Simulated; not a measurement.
All-electron atom: Pd V in [Kr] 4d6 (the NIST ground configuration).

Method: scalar-relativistic Kohn-Sham, r2SCAN, spin-polarised, spherical densities, finite nucleus; open shells are filled with parallel spins first (spin-orbit coupling, left out, can overturn this in heavy ions); meta-GGA in the generalised Kohn-Sham scheme; Fermi nuclear charge, rms radius 4.5318 fm; computed with a radial shooting solver on a logarithmic mesh with Libxc functionals.

Energy parts (eV):
part                       energy
total                 -137212.857
kinetic                142334.248
electron-nucleus      -329100.145
Hartree                 53433.507
exchange-correlation    -3880.467

Orbitals (lengths in bohr, moments of r in powers of bohr):
orbital  occ.  eigenvalue (eV)     <r^2>      <r^4>
1s up       1        -24273.87  0.001372  4.893e-06
1s down     1        -24273.89  0.001372  4.893e-06
2s up       1        -3609.692   0.02255  0.0008753
2s down     1        -3608.474   0.02254  0.0008749
2p up       3        -3239.573   0.01778  0.0006286
2p down     3        -3238.678   0.01777  0.0006282
3s up       1        -705.3870    0.1638    0.04122
3s down     1        -705.0853    0.1638    0.04116
3p up       3        -582.8201    0.1660    0.04448
3p down     3        -582.3841    0.1659    0.04437
3d up       5        -388.8460    0.1524    0.04387
3d down     5        -387.9195    0.1523    0.04365
4s up       1        -147.5593    0.9903      1.451
4s down     1        -143.0679    0.9843      1.438
4p up       3        -111.8186     1.173      2.103
4p down     3        -107.1144     1.170      2.102
4d up       5         -59.3309     1.789      5.373
4d down     1         -54.5705     1.839      5.827
5s up       0         -41.5748     5.462      42.62
5s down     0         -39.1049     5.876      49.35
5p up       0         -32.6000     7.201      74.58
5p down     0         -30.9165     7.777      86.67

The highest occupied level is 4d down at -54.570 eV. The electron density at the nucleus is 1.359e+05 e/bohr^3 (large components only). Summed over all electrons, <r^2> = 22.79 bohr^2, which gives a Langevin (diamagnetic) susceptibility term of -18 x 10^-6 cm^3/mol. Spin moment in Bohr magnetons: 4. The density falls to 0.001 e/bohr^3 at r = 2.91 bohr.

Run on one thread of a shared host, so times are rough (Arm Neoverse N1): 0.24 s of CPU time, 0.24 s wall, 12 iterations on 2189 mesh points.
